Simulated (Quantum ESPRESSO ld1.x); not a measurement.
All-electron atom: the tungsten ion W9+ in [Kr] 4d10 4f14 5s2 5p3. Calculated with ld1.x of Quantum ESPRESSO 7.5: scalar-relativistic Kohn-Sham, LDA (Slater exchange, VWN5 correlation), spin-polarised, spherical densities, point nucleus; open shells are filled with parallel spins first.

Normalised radial functions P(r) = r R(r), r in bohr:

r,4d down,4f down
0.001339,0.0000,0.0000
0.001534,0.0001,0.0000
0.001757,0.0001,0.0000
0.002013,0.0001,0.0000
0.002306,0.0002,0.0000
0.002642,0.0003,0.0000
0.003027,0.0004,0.0000
0.003468,0.0005,0.0000
0.003974,0.0008,0.0000
0.004553,0.0011,0.0000
0.005216,0.0016,0.0000
0.005976,0.0023,0.0000
0.006846,0.0033,0.0000
0.007844,0.0048,0.0000
0.008986,0.0068,0.0001
0.0103,0.0097,0.0001
0.0118,0.0139,0.0002
0.01351,0.0197,0.0003
0.01548,0.0278,0.0004
0.01774,0.0391,0.0007
0.02032,0.0545,0.0011
0.02328,0.0754,0.0018
0.02667,0.1033,0.0030
0.03056,0.1401,0.0047
0.03501,0.1875,0.0075
0.04011,0.2474,0.0118
0.04596,0.3210,0.0184
0.05265,0.4086,0.0282
0.06032,0.5085,0.0428
0.06911,0.6163,0.0640
0.07918,0.7244,0.0941
0.09071,0.8204,0.1359
0.1039,0.8881,0.1925
0.1191,0.9077,0.2666
0.1364,0.8588,0.3607
0.1563,0.7241,0.4754
0.1791,0.4947,0.6093
0.2051,0.1756,0.7576
0.235,-0.2112,0.9118
0.2693,-0.6258,1.0597
0.3085,-1.0158,1.1869
0.3534,-1.3267,1.2791
0.4049,-1.5148,1.3248
0.4639,-1.5596,1.3183
0.5315,-1.4681,1.2607
0.6089,-1.2715,1.1586
0.6976,-1.0146,1.0223
0.7993,-0.7446,0.8644
0.9157,-0.5002,0.6979
1.049,-0.3053,0.5352
1.202,-0.1677,0.3871
1.377,-0.0818,0.2617
1.578,-0.0349,0.1634
1.807,-0.0128,0.0930
2.071,-0.0039,0.0474
2.372,-0.0010,0.0213
2.718,-0.0002,0.0082
3.114,0.0000,0.0027
3.568,0.0000,0.0007

4d down: eigenvalue -378.87 eV, 1 radial node at r = 0.219 bohr, <r> = 0.510 bohr, 90 % of the charge inside 0.764 bohr. 4f down: eigenvalue -172.71 eV, 0 radial nodes, <r> = 0.583 bohr, 90 % of the charge inside 0.950 bohr.

The run behind this took 0.82 s (wall time) on one thread (processor not recorded).
